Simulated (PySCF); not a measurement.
Isomers of C5H13FSi2, mass 148.054 u with the commonest isotopes. Method: PBE0/pcSseg-1 in PySCF (dipole) on a GFN2-xTB geometry, gas phase. One conformer each, none proved a minimum here; rigid rotors.

Question: Order these by rotational constant B, smallest first.
A. `[F:1][C@@H:2]1[SiH2:3][CH2:4][CH2:5][C@H:6]1[CH2:7][SiH3:8]` with C5–C6–C7–Si8 -179°, F1–C2–Si3–C4 -130°, C2–Si3–C4–C5 -16°, Si3–C4–C5–C6 40°, C4–C5–C6–C7 -175°
B. `[CH3:1][SiH2:2][CH2:3][C@@H:4]1[CH2:5][CH2:6][Si@H:7]1[F:8]` with C1–Si2–C3–C4 58°, Si2–C3–C4–C5 177°, C3–C4–C5–C6 -138°, C4–C5–C6–Si7 13°, C5–C6–Si7–F8 -123°, C3–C4–Si7–C6 131°
C. `[CH3:1][C@@H:2]1[CH2:3][Si@@H:4]([CH2:5][SiH3:6])[C@H:7]1[F:8]` with C3–Si4–C5–Si6 157°, C1–C2–C3–Si4 -134°, C2–C3–Si4–C5 -100°, C3–Si4–C7–F8 -126°, C1–C2–C7–Si4 134°
D. `[CH2:1]=[C:2]([F:3])[CH2:4][SiH2:5][CH2:6][CH2:7][SiH3:8]` with C1–C2–C4–Si5 -107°, C2–C4–Si5–C6 65°, C4–Si5–C6–C7 179°, Si5–C6–C7–Si8 -178°

Answer: D (513.2 MHz), C (773.9 MHz), B (831.6 MHz), A (874.6 MHz).

Question: Order these by rotational constant C, smallest first.
A. `[CH3:1][C@@H:2]1[CH2:3][Si@@H:4]([CH2:5][SiH3:6])[C@H:7]1[F:8]` with C3–Si4–C5–Si6 157°, C1–C2–C3–Si4 -134°, C2–C3–Si4–C5 -100°, C3–Si4–C7–F8 -126°, C1–C2–C7–Si4 134°
B. `[CH2:1]=[C:2]([F:3])[CH2:4][SiH2:5][CH2:6][CH2:7][SiH3:8]` with C1–C2–C4–Si5 -107°, C2–C4–Si5–C6 65°, C4–Si5–C6–C7 179°, Si5–C6–C7–Si8 -178°
C. `[F:1][C@@H:2]1[SiH2:3][CH2:4][CH2:5][C@H:6]1[CH2:7][SiH3:8]` with C5–C6–C7–Si8 -179°, F1–C2–Si3–C4 -130°, C2–Si3–C4–C5 -16°, Si3–C4–C5–C6 40°, C4–C5–C6–C7 -175°

Answer: B (468.6 MHz), A (658.5 MHz), C (693.7 MHz).

Question: Order these by out-of-plane moment Σ m c² = (Ia + Ib − Ic)/2, smallest first.
A. `[CH3:1][SiH2:2][CH2:3][C@@H:4]1[CH2:5][CH2:6][Si@H:7]1[F:8]` with C1–Si2–C3–C4 58°, Si2–C3–C4–C5 177°, C3–C4–C5–C6 -138°, C4–C5–C6–Si7 13°, C5–C6–Si7–F8 -123°, C3–C4–Si7–C6 131°
B. `[CH3:1][C@@H:2]1[CH2:3][Si@@H:4]([CH2:5][SiH3:6])[C@H:7]1[F:8]` with C3–Si4–C5–Si6 157°, C1–C2–C3–Si4 -134°, C2–C3–Si4–C5 -100°, C3–Si4–C7–F8 -126°, C1–C2–C7–Si4 134°
C. `[CH2:1]=[C:2]([F:3])[CH2:4][SiH2:5][CH2:6][CH2:7][SiH3:8]` with C1–C2–C4–Si5 -107°, C2–C4–Si5–C6 65°, C4–Si5–C6–C7 179°, Si5–C6–C7–Si8 -178°
D. `[F:1][C@@H:2]1[SiH2:3][CH2:4][CH2:5][C@H:6]1[CH2:7][SiH3:8]` with C5–C6–C7–Si8 -179°, F1–C2–Si3–C4 -130°, C2–Si3–C4–C5 -16°, Si3–C4–C5–C6 40°, C4–C5–C6–C7 -175°

Answer: D (22.48 u·Å²), B (34.30 u·Å²), C (52.66 u·Å²), A (59.17 u·Å²).

```tsv
SMILES	point group	Ia (u·Å²)	Ib (u·Å²)	Ic (u·Å²)	κ	μa (D)	μb (D)	μc (D)
F[C@@H]1[SiH2]CC[C@H]1C[SiH3]	C1	195.68	577.83	728.55	-0.81	1.55	1.86	0.51
C[SiH2]C[C@@H]1CC[Si@H]1F	C1	243.81	607.70	733.17	-0.79	0.04	1.69	0.07
C[C@@H]1C[Si@@H](C[SiH3])[C@H]1F	C1	183.05	653.02	767.48	-0.89	0.66	1.72	0.11
C=C(F)C[SiH2]CC[SiH3]	C1	199.07	984.84	1078.58	-0.96	0.65	0.31	1.35
```

Cost: 4 timed runs behind this (PBE0/pcSseg-1 NMR shielding; inputs of 21 atoms) needed 39 to 78 s of wall time each, on one thread of various Arm Neoverse processors. The hosts were shared with other jobs.
